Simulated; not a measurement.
Correlation energies from several functionals, in hartree. Species: Cn [Rn] 5f14 6d10 7s2; Sr+ [Kr] 5s1; Zr39+ 1s1; K [Ar] 4s1; H 1s1. Calculated with a radial shooting solver on a logarithmic mesh with Libxc functionals: non-relativistic Kohn-Sham, LDA (Slater exchange, Perdew-Wang correlation), spin-polarised, spherical densities, point nucleus. Every spin shell is full or empty, so the densities are truly spherical. Functionals are evaluated on that one density, not self-consistently.

functional       Cn      Sr+      Zr39+         K           H
PW92        -12.205  -3.4028  -0.069782   -1.4887   -0.021698
VWN5        -12.251  -3.4181  -0.069695   -1.4955   -0.021658
Chachiyo    -12.085  -3.3551  -0.069564   -1.4626   -0.021735
P86         -8.2934  -2.0791  -0.050946  -0.83301  -0.0026280
revTPSS     -7.4666  -1.8523          0  -0.75003           0
SCAN        -7.4783  -1.8276          0  -0.72315           0
r2SCAN      -7.4781  -1.8432          0  -0.73016           0
B95         -9.2866  -2.2076          0  -0.85383           0

Run times: 5 timed runs behind this needed 0.04 to 0.33 s of wall time each (median 0.13 s), on one thread (processor not recorded).
